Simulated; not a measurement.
Isolated molecules relaxed with PBE0-D4/def2-TZVP; ΔE leaves out vibrations. CBS: MP2 limit from def2 TZ/QZ plus the TZ coupled-cluster correction, frozen cores. Functionals use def2-TZVPP. B3LYP here is the variant with VWN-RPA as its local correlation; programs differ in this. One conformer a species, not always the lowest.

`C=CCOC=O` + `NC(F)[SiH3]` → `O=CNC(F)[SiH3]` + `C=CCO`  (substitution at a C–O bond)

```
             level  ΔE (kcal/mol)  difference from CCSD(T)/CBS
         r2SCAN-D4            2.3                          0.1
           ωB97X-V            2.6                          0.4
           ωB97M-V            2.5                          0.3
            B2PLYP            2.5                          0.3
               PBE            1.9                         -0.3
            r2SCAN            2.4                          0.2
              PBE0            1.5                         -0.7
             B3LYP            2.2                          0.0
     HF/def2-TZVPP            2.7                          0.5
    MP2/def2-TZVPP            2.1                         -0.1
   CCSD/def2-TZVPP            2.4                          0.2
CCSD(T)/def2-TZVPP            2.6                          0.4
    MP2/def2-QZVPP            1.9                         -0.3
SCS-MP2/def2-QZVPP            2.2                          0.0
     MP2/CBS(def2)            1.7                         -0.5
    CCSD/CBS(def2)            2.0                         -0.2
       CCSD(T)/CBS            2.2                            0
```

Largest T1 diagnostic among the species: 0.015.

CCSD(T)/CBS has its own doubt, a few kJ/mol and more with outer-core shells, so smaller differences from it don't rank the levels.

Wall times of runs on species here (10 to 12 atoms): PBE0-D4/def2-TZVPP single point (4 runs), 1.4 to 4.2 s each; B97M-V/def2-TZVPP single point (3 runs), 3.8 to 12 s each; wB97X-V/def2-TZVPP single point (4 runs), 3.9 to 11 s each; MP2/def2-QZVPP single point (4 runs), 16 to 29 s each; PBE0-D4/def2-TZVP relaxation (4 runs), 12 to 44 s each; PBE0-D4/def2-TZVP vibrational analysis (3 runs), 60 s to 2.5 min each. They ran on 2 to 4 threads of Arm Neoverse V1 or Arm Neoverse V2 (where recorded). Some hosts were shared, so the times are rough. The program was a development build.
